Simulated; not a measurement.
Input (HF/cc-pVQZ):

Input:
```yaml
crystal:
  periodic: [false, false, false]
  atoms:
    - {symbol: C, position_ang: [-1.66400561, -0.21726526, -0.15197177]}
    - {symbol: C, position_ang: [-1.27333461, 0.88594890, 0.77678420]}
    - {symbol: C, position_ang: [0.24284290, 1.02690266, 0.54897748]}
    - {symbol: C, position_ang: [0.70539390, -0.38286138, 0.14575971]}
    - {symbol: C, position_ang: [2.06223990, -0.42940678, -0.53994758]}
    - {symbol: C, position_ang: [-0.46616797, -0.90646875, -0.71271992]}
    - {symbol: H, position_ang: [-2.68555501, -0.48047759, -0.38740938]}
    - {symbol: H, position_ang: [-1.48044933, 0.61715892, 1.82416430]}
    - {symbol: H, position_ang: [-1.81994116, 1.81723455, 0.59667501]}
    - {symbol: H, position_ang: [0.77629543, 1.41196050, 1.41927289]}
    - {symbol: H, position_ang: [0.42806668, 1.71574042, -0.28140206]}
    - {symbol: H, position_ang: [0.74828307, -0.99385122, 1.05470689]}
    - {symbol: H, position_ang: [2.85020910, -0.04288695, 0.11028864]}
    - {symbol: H, position_ang: [2.05443593, 0.17497127, -1.45109398]}
    - {symbol: H, position_ang: [2.33261673, -1.45022636, -0.81926801]}
    - {symbol: H, position_ang: [-0.30256172, -0.63196309, -1.76800273]}
    - {symbol: H, position_ang: [-0.54321095, -1.99875702, -0.69922424]}
basis:
  gaussian:
    orbitals: cc-pVQZ
hamiltonian:
  xc: hf
magnetization: {spin_polarized: true, initial_magnetization: 1}
```

Output:

```
Functional definition: HF
integrals: 1.35 GiB planned
2097 factors; their error is unknown
6.61 GiB of device memory are held for the factors and their scratch space
mean field: 8.63 GiB planned
mean field evaluation 1: about -6352.7969 eV, gradient 3.1e1 eV
mean field evaluation 2: about -6357.3262 eV, gradient 1.4e1 eV
mean field evaluation 4: about -6358.4295 eV, gradient 9.8e-1 eV
mean field evaluation 8: about -6358.4424 eV, gradient 6.9e-2 eV
mean field -6358.42820411 eV, -233.6679266038 hartree, gradient 2.2e-5 eV, S^2 0.765420; 0 other end points of the search recorded, 0 dependent functions left out
reference -6358.42820411 eV, -233.6679266038 hartree; 24, 23 occupied and 636, 637 virtual orbitals, 2097 factors
Total energy: -6358.42820411 eV, -233.6679266038 hartree
```

It need not be the lowest isomer of its formula.
